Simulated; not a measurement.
Reaction (formal exchange of groups at a C–Al bond): `C[CH2][AlH][SH]` + `CCF` → `CCCCF` + `[AlH2][SH]`

Calculated with an electronic-structure code (gas phase, PBE0-D4/def2-TZVP geometries, no zero-point term in ΔE). CCSD(T)/CBS is the MP2 limit (def2-TZVPP, def2-QZVPP) plus CCSD(T) − MP2 in def2-TZVPP, frozen cores. This one scheme is used for every species. Functionals use def2-TZVPP. Each species was taken in one conformer, which may not be the lowest.

| level | ΔE (eV) |
| --- | --- |
| revPBE-D4 | 0.33 |
| PBE0-D4 | 0.33 |
| revPBE | 0.37 |
| r2SCAN | 0.35 |
| r2SCAN0 | 0.33 |
| CAM-B3LYP | 0.30 |
| MP2/def2-TZVPP | 0.31 |
| CCSD/def2-TZVPP | 0.27 |

Question: What does CCSD(T)/CBS give? (An estimate is asked.)

Answer: The calculation gave: +0.31 eV. The listed levels differ from it by 0.02, 0.02, 0.06, 0.04, 0.02, -0.01, 0.00, -0.04 eV.

Largest T1 diagnostic among the species: 0.011.

At CCSD(T), def2-SVP lies −0.15 eV from the extrapolated value and def2-TZVPP −0.02 eV. In def2-TZVPP, CCSD(T) changes the Hartree–Fock value by +0.07 eV (the triples alone add +0.01 eV) and MP2 changes it by +0.10 eV. From BLYP to BHLYP (50 % exact exchange), in def2-TZVPP and without D4, ΔE moves by −0.07 eV.

CCSD(T)/CBS has its own doubt, a few kJ/mol and more with outer-core shells, so smaller differences from it don't rank the levels.

Wall times of runs on species here (5 to 14 atoms): revPBE-D4/def2-TZVPP single point (4 runs), 1.3 to 5.5 s each; CCSD(T)/def2-SVP single point (4 runs), 0.5 to 10 s each; MP2/def2-QZVPP single point (3 runs), 10 to 55 s each; CCSD(T)/def2-TZVPP single point (4 runs), 5.5 s to 5.5 min each. They ran on 2 to 4 threads of Arm Neoverse V1 (where recorded). Some hosts were shared with other jobs. The program was a development build.
